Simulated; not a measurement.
Reactions of CH$_{8}$FNSi$_{2}$, SMILES `C[SiH](F)N[SiH3]`.

Calculated with an electronic-structure code (gas phase, PBE0-D4/def2-TZVP geometries, no zero-point term in ΔE). CCSD(T)/CBS is the MP2 limit (def2-TZVPP, def2-QZVPP) plus CCSD(T) − MP2 in def2-TZVPP, frozen cores. This one scheme is used for every species. DFT in def2-TZVPP. Triplets are unrestricted, without spin–orbit coupling. def2 core potentials past Kr. For Br, Cd outer-core shells are correlated without core-valence functions, which leaves a few kJ/mol of doubt a bond. Scalar relativity is left out up to krypton. One conformer a species, not always the lowest.

```json
{"reaction": "`C[SiH](F)N[SiH3]` + H₂ → `C[SiH2]N[SiH3]` + H–F", "PBE0-D4 (kJ/mol)": "133", "ωB97X-V (kJ/mol)": "142", "ωB97M-V (kJ/mol)": "144"}
{"reaction": "`C[SiH](F)N[SiH3]` → `C[Si]F` + `N[SiH3]`", "PBE0-D4 (kJ/mol)": "283", "ωB97X-V (kJ/mol)": "285", "ωB97M-V (kJ/mol)": "271"}
{"reaction": "`C[SiH](F)N[SiH3]` + `C#C[SiH2]F` → `C[SiH](F)[SiH2]F` + `C#CN[SiH3]`", "PBE0-D4 (kJ/mol)": "166", "ωB97X-V (kJ/mol)": "180", "ωB97M-V (kJ/mol)": "193"}
{"reaction": "`C[SiH](F)N[SiH3]` + `O[SiH2]OCF` → `C[SiH](F)O[SiH2]O` + `FCN[SiH3]`", "PBE0-D4 (kJ/mol)": "-71", "ωB97X-V (kJ/mol)": "-72", "ωB97M-V (kJ/mol)": "-72"}
{"reaction": "`C[SiH](F)N[SiH3]` + `N[SiH2][SiH](F)Br` → `C[SiH](F)[SiH2]N` + `F[SiH](Br)N[SiH3]`", "PBE0-D4 (kJ/mol)": "9", "ωB97X-V (kJ/mol)": "8", "ωB97M-V (kJ/mol)": "9"}
{"reaction": "`C[SiH](F)N[SiH3]` + H₂O → `O[SiH](F)N[SiH3]` + CH₄", "PBE0-D4 (kJ/mol)": "-107", "ωB97X-V (kJ/mol)": "-114", "ωB97M-V (kJ/mol)": "-114"}
{"reaction": "`C[SiH](F)N[SiH3]` + `[OH][Cd][Cl]` → `C[O][Cd][Cl]` + `F[SiH2]N[SiH3]`", "PBE0-D4 (kJ/mol)": "115", "ωB97X-V (kJ/mol)": "111", "ωB97M-V (kJ/mol)": "117"}
{"reaction": "`C[SiH](F)N[SiH3]` + `OC(O)(O)O` → `O[SiH](F)N[SiH3]` + `CC(O)(O)O`", "PBE0-D4 (kJ/mol)": "-84", "ωB97X-V (kJ/mol)": "-89", "ωB97M-V (kJ/mol)": "-91"}
{"reaction": "`C[SiH](F)N[SiH3]` + `N=C=O` → `C[SiH](F)N=C=O` + `N[SiH3]`", "PBE0-D4 (kJ/mol)": "-26", "ωB97X-V (kJ/mol)": "-27", "ωB97M-V (kJ/mol)": "-26"}
{"reaction": "`C[SiH](F)N[SiH3]` → `[CH2]` (triplet) + `F[SiH2]N[SiH3]`", "PBE0-D4 (kJ/mol)": "486", "ωB97X-V (kJ/mol)": "496", "ωB97M-V (kJ/mol)": "491"}
```

Task: Give the CCSD(T)/CBS values in the same order. (Estimate.)

Result: the program gave: 139, 279, 199, -74, 8, -112, 119, -101, -26, 486 kJ/mol.

Largest T1 diagnostic: 0.018, for `N=C=O`.

Wall-clock times of runs on species here (2 to 13 atoms): PBE0-D4/def2-TZVPP single point (26 runs), 0.05 to 4.5 s each on 2 to 4 threads, plus one NVIDIA H100 GPU for one of the runs; CCSD(T)/def2-QZVPP single point (10 runs), 0.15 s to 2 min each on 2 to 4 threads, plus one NVIDIA H100 GPU for 2 of the runs; MP2/def2-QZVPP single point (16 runs), 3.9 to 29 s each on 2 to 4 threads, plus one NVIDIA H100 GPU for one of the runs; PBE0-D4/def2-TZVP vibrational analysis (19 runs), 0.15 s to 4.4 min each on 2 to 4 threads, plus one NVIDIA H100 GPU for one of the runs. They ran on various AMD EPYC, Arm Neoverse and Intel Xeon processors (where recorded). Some hosts and some GPUs were shared, and the program was a development build.
